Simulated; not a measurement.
Consider the formal exchange of groups at a B–C bond: `BCC(B)O` + `C#COC(C)F` → `BC(F)OC#C` + `BCC(C)O`.

Calculated with an electronic-structure code (gas phase, PBE0-D4/def2-TZVP geometries, no zero-point term in ΔE). CCSD(T)/CBS is the MP2 limit (def2-TZVPP, def2-QZVPP) plus CCSD(T) − MP2 in def2-TZVPP, frozen cores. DFT in def2-TZVPP. Each species was taken in one conformer, which may not be the lowest.

`BCC(B)O`:

```xyz
13

B    -0.675   -1.089    1.424
C    -0.708   -0.134    0.202
C     0.627    0.046   -0.574
B     0.253    1.224   -1.508
O     1.694    0.353    0.297
H     0.347   -1.533    1.870
H    -1.698   -1.389    1.967
H    -1.017    0.832    0.649
H    -1.542   -0.401   -0.459
H     0.820   -0.890   -1.118
H     0.557    2.342   -1.217
H    -0.446    1.012   -2.456
H     1.788   -0.372    0.923
```

`C#COC(C)F`:

```xyz
11

C    -1.691   -1.910    0.375
C    -0.930   -1.288   -0.312
O    -0.105   -0.634   -1.063
C     0.141    0.716   -0.647
C     1.102    0.764    0.501
F     0.671    1.311   -1.740
H    -2.371   -2.474    0.965
H    -0.825    1.183   -0.429
H     1.282    1.802    0.786
H     2.044    0.299    0.208
H     0.684    0.230    1.355
```

`BC(F)OC#C`:

Cartesian coordinates in Å:
```
B 1.958 0.071 -0.036
C 0.487 0.623 0.184
F 0.367 1.462 1.254
O -0.215 -0.590 0.473
C -1.438 -0.676 0.045
C -2.562 -0.795 -0.349
H 2.654 -0.098 0.914
H 2.310 -0.212 -1.139
H 0.005 1.113 -0.666
H -3.567 -0.899 -0.680
```

`BCC(C)O`:

Cartesian coordinates in Å:
```
B 0.584 -2.070 0.401
C 0.789 -0.537 0.259
C -0.470 0.257 -0.027
C -0.240 1.755 -0.086
O -0.951 -0.235 -1.272
H 1.499 -2.828 0.246
H -0.474 -2.512 0.748
H 1.570 -0.281 -0.466
H 1.200 -0.233 1.238
H -1.206 0.036 0.761
H 0.497 1.994 -0.857
H 0.125 2.131 0.873
H -1.166 2.288 -0.320
H -1.757 0.235 -1.497
```

| level | ΔE (kJ/mol) | difference from CCSD(T)/CBS |
| --- | --- | --- |
| PBE-D4 | 25.9 | 5.7 |
| r2SCAN-D4 | 27.6 | 7.4 |
| ωB97X-V | 20.5 | 0.3 |
| ωB97M-V | 23.0 | 2.8 |
| B2PLYP | 19.4 | -0.8 |
| PBE0 | 25.3 | 5.1 |
| HF/def2-TZVPP | 12.1 | -8.1 |
| MP2/def2-TZVPP | 21.6 | 1.4 |
| HF/def2-QZVPP | 12.3 | -7.9 |
| MP2/def2-QZVPP | 21.8 | 1.6 |
| CCSD(T)/CBS | 20.2 | 0 |

Largest T1 diagnostic among the species: 0.013.

In def2-TZVPP, CCSD(T) changes the Hartree–Fock value by +7.9 kJ/mol (the triples alone add +1.7 kJ/mol) and MP2 changes it by +9.5 kJ/mol.

CCSD(T)/CBS has its own doubt, a few kJ/mol and more with outer-core shells, so smaller differences from it don't rank the levels.

Wall-clock times of runs on species here (10 to 14 atoms): PBE-D4/def2-TZVPP single point (4 runs), 2.1 to 2.3 s each; PBE0-D4/def2-TZVPP single point (4 runs), 2.1 to 2.6 s each; wB97X-V/def2-TZVPP single point (4 runs), 6 to 6.5 s each; wB97M-V/def2-TZVPP single point (4 runs), 8 to 10 s each; PBE0-D4/def2-TZVP relaxation (4 runs), 21 to 85 s each; CCSD(T)/def2-TZVPP single point (4 runs), 2 to 2.8 min each. They ran on 4 threads of various AMD EPYC and Arm Neoverse processors. The hosts were shared, so the times are rough. The program was a development build.
